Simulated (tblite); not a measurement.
Input of a run (GFN2-xTB geometry optimisation, gas phase (tblite 0.8.0)), started from a force field or distance geometry:
```
{"job": {"kind": "relax", "xc": "GFN2-xTB", "basis": "xTB"}, "charge": 0, "multiplicity": 1}
C      2.540700    -0.909500    -0.637900
C      1.400300    -0.772900     0.338100
O      1.236800    -1.669800     1.170700
Si     0.373900     0.739700     0.223300
N      0.694500     1.900900     1.542900
N     -1.363000     0.460700     0.134500
Si    -1.879500     0.535200    -1.553400
Si    -1.950100    -0.926700     1.043100
H      2.094100    -0.797100    -1.648000
H      3.203800    -0.048600    -0.495900
H      3.050100    -1.878100    -0.515300
H      0.737400     1.423100    -1.034300
H      1.343200     2.675000     1.213200
H      1.104600     1.443900     2.382100
H     -1.011700    -0.323400    -2.352600
H     -3.295000     0.193300    -1.689300
H     -1.624000     1.916600    -2.043300
H     -1.214900    -1.243700     2.259600
H     -2.108700    -2.123900     0.182900
H     -3.337500    -0.584100     1.476300
```

Output (eV, eV/Å):
```
step      E/eV     max force
  0    -694.86698    3.252
  1    -695.09703    2.754
  2    -695.17638    1.267
  3    -695.20501    0.562
  4    -695.23251    0.470
  5    -695.26003    0.778
  6    -695.28152    0.658
  7    -695.29700    0.334
  8    -695.31140    0.336
  9    -695.32720    0.489
 10    -695.34430    0.468
 11    -695.36103    0.347
 12    -695.37773    0.328
 13    -695.39645    0.442
 14    -695.41500    0.410
 15    -695.42859    0.258
 16    -695.43718    0.192
 17    -695.44389    0.203
 18    -695.45078    0.222
 19    -695.45756    0.215
 20    -695.46370    0.207
 21    -695.46957    0.284
 22    -695.47563    0.314
 23    -695.48141    0.246
 24    -695.48582    0.131
 25    -695.48912    0.143
 26    -695.49266    0.223
 27    -695.49724    0.250
 28    -695.50237    0.202
 29    -695.50729    0.218
 30    -695.51131    0.150
 31    -695.51438    0.145
 32    -695.51672    0.103
 33    -695.51852    0.099
 34    -695.52010    0.091
 35    -695.52198    0.122
 36    -695.52383    0.129
 37    -695.52525    0.103
 38    -695.52625    0.076
 39    -695.52712    0.066
 40    -695.52799    0.070
 41    -695.52883    0.077
 42    -695.52966    0.084
 43    -695.53070    0.101
 44    -695.53250    0.130
 45    -695.53603    0.247
 46    -695.53945    0.397
 47    -695.54116    0.493
 48    -695.55090    0.319
 49    -695.55528    0.665
 50    -695.56590    0.283
 51    -695.57301    0.220
 52    -695.58258    0.179
 53    -695.58541    0.147
 54    -695.58737    0.115
 55    -695.59108    0.105
 56    -695.59266    0.107
 57    -695.59584    0.146
 58    -695.59793    0.140
 59    -695.60033    0.117
 60    -695.60226    0.084
 61    -695.60391    0.093
 62    -695.60524    0.104
 63    -695.60689    0.105
 64    -695.60923    0.105
 65    -695.61226    0.124
 66    -695.61507    0.111
 67    -695.61675    0.212
 68    -695.61769    0.150
 69    -695.61901    0.094
 70    -695.62096    0.142
 71    -695.62239    0.111
 72    -695.62381    0.065
 73    -695.62496    0.091
 74    -695.62590    0.134
 75    -695.62675    0.131
 76    -695.62754    0.098
 77    -695.62856    0.075
 78    -695.62958    0.078
 79    -695.63031    0.045
 80    -695.63068    0.045
 81    -695.63104    0.045
 82    -695.63154    0.067
 83    -695.63218    0.060
 84    -695.63266    0.045
 85    -695.63302    0.081
 86    -695.63337    0.065
 87    -695.63380    0.058
 88    -695.63418    0.054
 89    -695.63450    0.065
 90    -695.63483    0.061
 91    -695.63518    0.065
 92    -695.63557    0.041
 93    -695.63588    0.049
 94    -695.63610    0.054
 95    -695.63638    0.060
 96    -695.63682    0.071
 97    -695.63738    0.054
 98    -695.63788    0.049
 99    -695.63824    0.049
100    -695.63863    0.060
101    -695.63917    0.067
102    -695.63983    0.078
103    -695.64043    0.057
104    -695.64083    0.051
105    -695.64120    0.061
106    -695.64177    0.066
107    -695.64258    0.095
108    -695.64339    0.077
109    -695.64391    0.041
110    -695.64419    0.044
111    -695.64456    0.061
112    -695.64531    0.105
113    -695.64642    0.124
114    -695.64735    0.150
115    -695.64822    0.057
116    -695.64866    0.046
117    -695.64917    0.067
118    -695.64986    0.094
119    -695.65128    0.115
120    -695.65306    0.122
121    -695.65488    0.132
122    -695.65625    0.138
123    -695.65818    0.133
124    -695.66098    0.181
125    -695.66524    0.195
126    -695.66755    0.122
127    -695.66938    0.154
128    -695.67079    0.103
129    -695.67188    0.101
130    -695.67394    0.144
131    -695.67671    0.163
132    -695.67905    0.152
133    -695.68022    0.082
134    -695.68128    0.056
135    -695.68266    0.100
136    -695.68348    0.100
137    -695.68441    0.144
138    -695.68522    0.059
139    -695.68581    0.060
140    -695.68622    0.053
141    -695.68654    0.064
142    -695.68680    0.032
143    -695.68701    0.032
144    -695.68722    0.033
145    -695.68741    0.040
146    -695.68757    0.032
147    -695.68773    0.030
148    -695.68792    0.031
149    -695.68813    0.036
150    -695.68837    0.048
151    -695.68864    0.062
152    -695.68901    0.062
153    -695.68954    0.093
154    -695.69016    0.083
155    -695.69094    0.075
156    -695.69163    0.051
157    -695.69218    0.053
158    -695.69246    0.034
159    -695.69275    0.036
160    -695.69300    0.035
161    -695.69325    0.032
162    -695.69349    0.036
163    -695.69374    0.034
164    -695.69395    0.031
165    -695.69417    0.036
166    -695.69438    0.033
167    -695.69459    0.028
168    -695.69477    0.028
169    -695.69493    0.035
170    -695.69512    0.035
171    -695.69535    0.029
172    -695.69548    0.029
173    -695.69564    0.027
174    -695.69582    0.035
175    -695.69606    0.038
176    -695.69632    0.032
177    -695.69661    0.033
178    -695.69694    0.040
179    -695.69736    0.054
180    -695.69787    0.059
181    -695.69847    0.062
182    -695.69915    0.062
183    -695.69984    0.058
184    -695.70013    0.087
185    -695.70093    0.056
186    -695.70141    0.042
187    -695.70212    0.055
188    -695.70256    0.059
189    -695.70331    0.072
190    -695.70407    0.062
191    -695.70479    0.064
192    -695.70529    0.069
193    -695.70597    0.052
194    -695.70684    0.055
195    -695.70771    0.094
196    -695.70868    0.131
197    -695.71007    0.146
198    -695.71095    0.149
199    -695.71321    0.119
200    -695.71501    0.101
201    -695.71724    0.141
202    -695.71860    0.105
203    -695.72006    0.124
204    -695.72103    0.128
205    -695.72194    0.114
206    -695.72319    0.074
207    -695.72460    0.076
208    -695.72677    0.101
209    -695.72771    0.086
210    -695.72817    0.086
211    -695.72881    0.060
212    -695.72931    0.051
213    -695.72987    0.063
214    -695.73069    0.089
215    -695.73137    0.075
216    -695.73249    0.076
217    -695.73356    0.060
218    -695.73438    0.045
219    -695.73471    0.064
220    -695.73503    0.065
221    -695.73542    0.041
222    -695.73581    0.033
223    -695.73618    0.040
224    -695.73645    0.042
225    -695.73666    0.031
226    -695.73683    0.024
227    -695.73703    0.032
228    -695.73727    0.038
229    -695.73749    0.028
230    -695.73762    0.023
231    -695.73770    0.017
232    -695.73777    0.018
233    -695.73786    0.027
234    -695.73793    0.030
235    -695.73800    0.030
236    -695.73808    0.026
237    -695.73815    0.018
238    -695.73824    0.020
239    -695.73831    0.020
240    -695.73837    0.020
241    -695.73843    0.018
242    -695.73849    0.018
243    -695.73855    0.018
244    -695.73861    0.016
245    -695.73867    0.016
246    -695.73871    0.012
247    -695.73874    0.013
248    -695.73878    0.015
249    -695.73881    0.012
250    -695.73883    0.012
251    -695.73885    0.012
252    -695.73887    0.012
253    -695.73888    0.008
```

Task: Summarise the run.

Result: The energy falls by 0.872 eV over 253 L-BFGS steps, the largest force on an atom goes from 3.25 to 0.008 eV/Å, and the atoms move by 1.422 Å rms after alignment. The bond that changes most is C2–Si4 (carbonyl carbon to SiH silicon), which lengthens by 0.075 Å. Bonds longer at the end by more than 0.005 Å: 2 of 19; shorter: 14. Among the angles that change most is C2–Si4–N6, from 115.1° to 103.9°. Among the dihedrals that turn most is Si7–N6–Si8–H18, from 161° to -100°. The energy never rose by more than 1e-5 eV on the way. The first step brought 26 % of the lowering.

Task: What are the final bond lengths?

Result: C1–C2 1.497 Å, C2=O3 1.213 Å, C2–Si4 1.907 Å, Si4–N5 1.728 Å, Si4–N6 1.724 Å, N6–Si7 1.739 Å, N6–Si8 1.773 Å, C1–H9 1.088 Å, C1–H10 1.087 Å, C1–H11 1.088 Å, Si4–H12 1.467 Å, N5–H13 1.007 Å, N5–H14 1.009 Å, Si7–H15 1.461 Å, Si7–H16 1.466 Å, Si7–H17 1.467 Å, Si8–H18 1.458 Å, Si8–H19 1.457 Å, Si8–H20 1.476 Å. Numbering counts from 1 in the input's order; the species is `O=C([Si@H](N)N([SiH3])[SiH3])C`.

Its GFN2-xTB frequencies are all real (lowest 20 cm⁻¹). The numbers are those of one conformer.

These are computed values.

Wall time of the runs with 20 atoms in the input: GFN2-xTB harmonic vibrations run, 1.1 s; GFN2-xTB geometry optimisation, 2.6 s. They ran on one thread of Arm Neoverse V1. This isn't a like-for-like benchmark. The hosts were shared, so the times are rough.
